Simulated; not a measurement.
# One step, several reactants

Four-centre ligand exchange: in every member these bonds form or tighten: H–H, N–Si; these break or loosen: H–N, H–Si. Only the spectator groups change.

Gas-phase electronic energies, without zero-point energy, by CCSD(T) at an estimated basis limit (MP2 extrapolated from triple and quadruple zeta, plus CCSD(T) − MP2 in triple zeta); the program, def2-TZVPP and QZVPP, frozen cores, on PBE0-D4/def2-TZVP structures. Extrapolation: Hartree–Fock as exp(−7.88 √X), correlation as X^−2.97. All energies, in kcal/mol, count from the separated reactants, without counterpoise correction; the start and end structures are the complexes reached by relaxing down from the saddle, and deeper ones may exist. Brackets give SMILES, or, where every atom is bracketed, only which atoms are joined. Steps whose reference was doubtful or whose search ended elsewhere are left out.

| reactants | products | start structure | saddle | end structure |
| --- | --- | --- | --- | --- |
| SiHCl₃ ([Cl][SiH]([Cl])[Cl]) + NH₃ | SiNH₂Cl₃ ([NH2][Si]([Cl])([Cl])[Cl]) + H₂ | -3.71 | 40.53 | -11.73 |
| SiH₃Cl ([SiH3][Cl]) + CH₅N ([CH3][NH2]) | CH₆ClNSi ([CH3][NH][SiH2][Cl]) + H₂ | -8.68 | ? | -12.72 |
| CH₆OSi ([CH3][O][SiH3]) + NH₃ | CH₇NOSi ([CH3][O][SiH2][NH2]) + H₂ | -3.87 | 39.83 | -11.92 |
| SiNH₅ ([NH2][SiH3]) + CH₅N ([CH3][NH2]) | CH₈N₂Si ([CH3][NH][SiH2][NH2]) + H₂ | -3.61 | 32.18 | -12.60 |
| SiH₃Cl ([SiH3][Cl]) + C₂H₇N (CNC) | C₂H₈ClNSi (CN(C)[SiH2]Cl) + H₂ | -11.10 | 35.69 | -13.07 |
| Si₂H₆O ([SiH3][O][SiH3]) + CH₅N ([CH3][NH2]) | CH₉NOSi₂ ([CH3][NH][SiH2][O][SiH3]) + H₂ | -6.59 | 35.19 | -13.10 |

Q: What is the height of the saddle for SiH₃Cl ([SiH3][Cl]) + CH₅N ([CH3][NH2])? (Judge from chemistry; the value comes from the calculation.)

A: Computed: 38.60 kcal/mol relative to the separated reactants, between the members at 35.69 and 39.83; above its start structure the barrier is 38.60 − (-8.68) ≈ 47.29 kcal/mol.

T1 diagnostic: at most 0.012.

For scale, one of the runs: CCSD(T)/def2-TZVPP, 331 basis functions, launched by `dft run in.yaml --threads 8 --pin off --events-out ev --progress --plain --max-ram 19148MiB`. Time: 6.3 min of wall clock on 8 CPU threads of an Intel Xeon; the host was shared. Peak host memory: 14 GiB.
